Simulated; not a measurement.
Gas-phase electronic energies from the program, PBE0-D4/def2-TZVP geometries. CBS: MP2 limit from def2 TZ/QZ plus the TZ coupled-cluster correction, frozen cores. This one scheme is used for every species. For Br outer-core shells are correlated without core-valence functions, which leaves a few kJ/mol of doubt a bond. Scalar relativity is left out up to krypton. Each species was taken in one conformer, which may not be the lowest.

`[F][Zn][Br]` + `[OH][AlH2]` → `[OH][AlH][Zn][F]` + HBr  (formal exchange of groups at a Zn–Br bond)

```
           species  HF/CBS(def2) energy (Eh)
     `[F][Zn][Br]`               -4449.91372
      `[OH][AlH2]`                -318.62658
`[OH][AlH][Zn][F]`               -2195.43550
               HBr               -2573.05821
```

Question: Work out ΔE.

Answer: ΔE = (-2195.43550) + (-2573.05821) − (-4449.91372) − (-318.62658) = 0.04659 Eh = +122.3 kJ/mol. CCSD(T)/CBS gives +90.9 kJ/mol.

Largest T1 diagnostic among the species: 0.016.

In def2-TZVPP, CCSD(T) changes the Hartree–Fock value by −33.6 kJ/mol (the triples alone add −3.8 kJ/mol) and MP2 by −27.9 kJ/mol. From r2SCAN to r2SCAN0 (25 % exact exchange), in def2-TZVPP and without D4, ΔE moves by +8.4 kJ/mol.

Wall times of runs on species here (2 to 6 atoms): PBE0-D4/def2-TZVPP single point (4 runs), 0.5 to 3.8 s each; PBE0-D4/def2-TZVP vibrational analysis (4 runs), 3.5 to 97 s each. They ran on 2 to 4 threads of AMD EPYC 7R13 or Arm Neoverse V1 (where recorded). Some hosts were shared with other jobs. The program was a development build.
